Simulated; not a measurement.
Reactions of C5H8, SMILES `C#CC(C)C`.

Isolated molecules relaxed with PBE0-D4/def2-TZVP; ΔE leaves out vibrations. CCSD(T)/CBS adds triple-zeta CCSD(T) − MP2 to the extrapolated MP2 energy (def2 sets, frozen cores). This one scheme is used for every species. Functionals use def2-TZVPP. B3LYP here is the variant with VWN-RPA as its local correlation; programs differ in this. def2 core potentials past Kr. For In, Sn outer-core shells are correlated without core-valence functions, which leaves a few kJ/mol of doubt a bond. One conformer a species, not always the lowest.

| reaction | CCSD(T)/CBS(def2) (kcal/mol) |
| --- | --- |
| `C#CC(C)C` + CH₃NH₂ → `C#CNC` + `CCC` | 8.2 |
| `C#CC(C)C` → `CC1=CC1C` | 17.1 |
| `C#CC(C)C` + `[NH2][InH][Cl]` → `CC(C)[NH][InH][Cl]` + `C#C` | ? |
| `C#CC(C)C` + `OB(O)F` → `CC(C)OB(O)F` + `C#C` | 12.1 |
| `C#CC(C)C` + H–F → `C#CC(C)F` + CH₄ | 10.3 |
| `C#CC(C)C` + `BN[SiH2]O` → `BN[SiH2]OC` + `C#CCC` | 15.6 |
| `C#CC(C)C` → `C=C/C=C\C` | ? |
| `C#CC(C)C` + NH₃ → `C#CN` + `CCC` | 11.8 |
| `C#CC(C)C` + `C[S][Sn][SH]` → `C[S][Sn][S]C` + `C#CCC` | ? |
| `C#CC(C)C` → `CC#CCC` | -3.1 |

(1) Fill in the missing values. (An estimate is asked.)

Largest T1 diagnostic: 0.016, for `C[S][Sn][SH]`.

## Answers

(1) The program gave: `C#CC(C)C` + `[NH2][InH][Cl]` → `CC(C)[NH][InH][Cl]` + `C#C`: +9.6 kcal/mol; `C#CC(C)C` → `C=C/C=C\C`: -13.6 kcal/mol; `C#CC(C)C` + `C[S][Sn][SH]` → `C[S][Sn][S]C` + `C#CCC`: +9.6 kcal/mol.

Wall-clock times of runs on species here: PBE0-D4/def2-TZVP vibrational analysis (17 runs), 1.2 s to 3.2 min each. They ran on 2 to 4 threads of various AMD EPYC, Arm Neoverse and Intel Xeon processors (where recorded), plus one NVIDIA H100 GPU for one of the runs. Some shared hosts and GPUs; development build.
